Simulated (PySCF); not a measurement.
Lowest singlet excitation (eV) of eight silicon and germanium compounds: TDA-PBE beside TDA-M06-2X, computed with PySCF for isolated molecules in the bases named; differences from unrounded values. The eight are the first of their class met in an unordered collection, after screening for sound electronic states; none was chosen by its value. Each molecule has one DFT geometry for both levels.

```csv
molecule,basis,TDA-M06-2X,TDA-PBE,difference
"C4H10Si2, SMILES C1C[SiH2][Si@H](C=1)C",def2-SVPD,5.90,5.09,-0.81
"C2H9FOSi2, SMILES O[C@H]([SiH3])C[SiH2]F",def2-SVPD,6.69,5.30,-1.39
"Si(CCH)2(Cl)(H) (C4H3ClSi), SMILES C#C[SiH](Cl)C#C",def2-SVPD,5.41,___,___
"C3H12Si3, SMILES [SiH3][SiH2][SiH]1CCC1",def2-SVPD,6.18,5.72,-0.46
"B(Cl)(Me)(OSiH3) (CH6BClOSi), SMILES B(O[SiH3])(C)Cl",def2-SVPD,7.08,___,___
"FH₅O₃Si₂, SMILES [Si]([SiH2]F)(O)(O)O",def2-SVPD,6.53,___,___
"C4H6OSi, SMILES O=C1CC=C[SiH2]1",def2-SVPD,3.04,3.03,-0.01
"C2H8N2Si2, SMILES N[Si@@H]1C=N[C@H]1[SiH3]",def2-SVPD,3.99,3.91,-0.08
```

Problem. Some entries are withheld; supply them. (Estimate from the structure and the level; the computed values follow.)

Solution. 
- Si(CCH)2(Cl)(H) (C4H3ClSi), SMILES C#C[SiH](Cl)C#C, TDA-PBE: 5.23
- Si(CCH)2(Cl)(H) (C4H3ClSi), SMILES C#C[SiH](Cl)C#C, difference: -0.18
- FH₅O₃Si₂, SMILES [Si]([SiH2]F)(O)(O)O, TDA-PBE: 5.77
- FH₅O₃Si₂, SMILES [Si]([SiH2]F)(O)(O)O, difference: -0.76
- B(Cl)(Me)(OSiH3) (CH6BClOSi), SMILES B(O[SiH3])(C)Cl, TDA-PBE: 6.21
- B(Cl)(Me)(OSiH3) (CH6BClOSi), SMILES B(O[SiH3])(C)Cl, difference: -0.87

TDA-PBE lies below TDA-M06-2X in 8 and above it in 0 of the eight; the mean signed difference is -0.57 and the largest -1.39 eV.
